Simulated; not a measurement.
C$_{2}$H$_{2}$BrClSe (`ClC(=[Se])CBr`). Charge 0, multiplicity 1. Correlated methods include outer-core shells of Br, Se, which these sets cover unevenly. Scalar relativity is left out up to krypton.

```xyz
7

Cl   -0.243    2.039    0.605
C    -0.484    0.605   -0.308
Se   -1.459    0.549   -1.762
C     0.186   -0.588    0.274
Br    2.123   -0.446    0.109
H    -0.106   -1.486   -0.259
H    -0.016   -0.674    1.342
```

Task: Give the diagnostics of a CCSD(T)/def2-TZVPP run (frozen core). (Best estimate.)

Result: The calculation gave: T1 = 0.0121, largest single amplitude 0.038, largest double 0.115, (T) share of the correlation energy 4.5 %, 10 CCSD cycles. The RHF solution is unstable towards an unrestricted one. T1 lies under the customary mark of 0.02 for closed shells.
